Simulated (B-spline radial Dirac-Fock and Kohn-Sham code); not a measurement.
# Fm 5f5/2: cross section and angular parameters

System: the free fermium atom, configuration [Rn] 5f12 7s2; threshold 11.57 eV (orbital energy of the model). Method: Dirac-Hartree-Slater photoionisation with a Latter tail; cross sections with all multipoles, angular parameters from the dipole term and its interference with E2. Computed with a radial finite-basis atomic code.

For linearly polarised light dσ/dΩ = σ/(4π) [1 + β P₂(cos θ) + (δ + γ cos²θ) sin θ cos φ], with θ from the polarisation vector and φ the angle between the beam and the projection of the electron momentum on the plane normal to the polarisation.

```tsv
hν (eV)	σ (kb)	β	γ	δ
52.9	6200	0.441	0.002	0.008
54.5	6450	0.422	0.002	0.008
60	7240	0.375	0.001	0.009
80	9080	0.326	-0.001	0.010
86.2	9160	0.334	-0.001	0.010
88.3	9130	0.338	-0.002	0.010
90.3	9070	0.342	-0.002	0.010
92.1	9000	0.347	-0.002	0.010
128	5140	0.526	-0.011	0.007
143	3380	0.639	-0.019	0.006
182	849	1.053	-0.080	0.005
195	499	1.244	-0.125	0.007
200	403	1.326	-0.149	0.009
206	310	1.430	-0.184	0.013
414	150	-0.063	0.057	0.012
459	164	0.118	0.053	0.004
524	167	0.304	0.038	-0.002
1080	72.2	0.904	-0.027	0.014
2000	17.8	1.110	0.119	0.058
4930	1.21	1.079	0.787	0.166
5414.7	0.884	1.061	0.881	0.183
7530	0.277	0.982	1.235	0.253
7660	0.261	0.977	1.253	0.257
9251.7	0.130	0.923	1.464	0.307
10100	0.0930	0.897	1.562	0.334
12000	?	?	?	?
12200	0.0448	0.837	1.770	0.397
13700	0.0284	0.800	1.895	0.441
13800	0.0275	0.797	1.903	0.444
15000	0.0197	0.770	1.990	0.478
```

Q: Give the values at 12000 eV.

A: σ = 0.0478 kb, β = 0.842, γ = 1.752, δ = 0.391.
